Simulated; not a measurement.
An input meant for B(NH3)Et3 (C₆H₁₈BN) (charge 0, singlet).

```yaml
crystal:
  periodic: [false, false, false]
  atoms:
    - {symbol: B, position_ang: [-0.002537, -0.001272, -0.101421]}
    - {symbol: N, position_ang: [0.032480, 0.017592, 1.569573]}
    - {symbol: H, position_ang: [-0.919144, -0.061349, 1.957932]}
    - {symbol: H, position_ang: [0.447732, 0.894360, 1.918146]}
    - {symbol: H, position_ang: [0.592220, -0.767563, 1.934107]}
    - {symbol: C, position_ang: [1.563978, -0.139737, -0.553799]}
    - {symbol: C, position_ang: [2.288269, -1.432596, -0.153084]}
    - {symbol: H, position_ang: [2.158327, 0.731187, -0.187393]}
    - {symbol: H, position_ang: [1.592757, -0.043881, -1.663370]}
    - {symbol: H, position_ang: [3.356241, -1.449642, -0.458884]}
    - {symbol: H, position_ang: [2.291697, -1.598298, 0.951536]}
    - {symbol: H, position_ang: [1.808741, -2.330008, -0.596607]}
    - {symbol: C, position_ang: [-0.683925, 1.425144, -0.524317]}
    - {symbol: C, position_ang: [0.092796, 2.697874, -0.158838]}
    - {symbol: H, position_ang: [-1.717760, 1.506051, -0.111021]}
    - {symbol: H, position_ang: [-0.831297, 1.401801, -1.628389]}
    - {symbol: H, position_ang: [-0.439197, 3.631880, -0.439947]}
    - {symbol: H, position_ang: [0.286238, 2.783101, 0.938028]}
    - {symbol: H, position_ang: [1.088046, 2.730328, -0.649313]}
    - {symbol: C, position_ang: [-0.914384, -1.303295, -0.490003]}
    - {symbol: C, position_ang: [-2.387225, -1.269387, -0.058555]}
    - {symbol: H, position_ang: [-0.449438, -2.240709, -0.101333]}
    - {symbol: H, position_ang: [-0.869491, -1.413904, -1.597652]}
    - {symbol: H, position_ang: [-2.942297, -2.195317, -0.321008]}
    - {symbol: H, position_ang: [-2.508792, -1.151588, 1.045461]}
    - {symbol: H, position_ang: [-2.934029, -0.420783, -0.519870]}
basis:
  gaussian: {orbitals: def2-mTZVP}
magnetization: {spin_polarized: true, initial_magnetization: 0}
hamiltonian: {xc: {name: HF}}
correlation: {method: mp2, frozen_orbitals: {B: 0}}
accuracy: high
scf: {lower_state_search: off}
```

```sh
$ dft run in.yaml --threads 4 --pin off --events-out ev --progress --plain --max-ram 4787MiB
```

Problem. Predict how the program answers.

Solution. The input was rejected before any iteration. Frozen orbitals are typed for one element alone, and the program wants a count for each (the count typed has to fit that element's core, too).
```
Functional definition: HF
Error: "frozen_orbitals" has no count for N
```

Cost: the run behind this (26 atoms in its input) lasted 0.05 s of wall time on 4 threads of Arm Neoverse V2. The host was shared with other jobs. The program was a development build.
